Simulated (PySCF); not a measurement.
Excitation energy of Ra by level of theory

Ra [Rn] 7s2 (1S) → Ra [Rn] 7s1 8s1 (3S), as a difference of total energies. Calculation: PySCF 2.14, in aug-cc-pVDZ-X2C (9s8p6d1f, 70 functions); the spin-free X2C one-electron Hamiltonian (Gaussian nucleus). Correlated levels: valence: [Rn] frozen. The calculations carry no spin-orbit coupling.

```tsv
method	excitation energy (eV)	error (eV)
UHF	2.537	-0.780
LDA	3.402	+0.085
PBE	3.221	-0.096
PBE0	3.162	-0.155
r2SCAN	3.054	-0.263
PBEsol	3.233	-0.084
r2SCAN0	3.084	-0.233
MN15	3.927	+0.610
MP2 (valence)	2.852	-0.465
SCS-MP2 (valence)	2.958	-0.359
```

Reference: 3.317 eV (measured; NIST levels).

Errors of the correlated levels include the incompleteness of this basis and the frozen core.
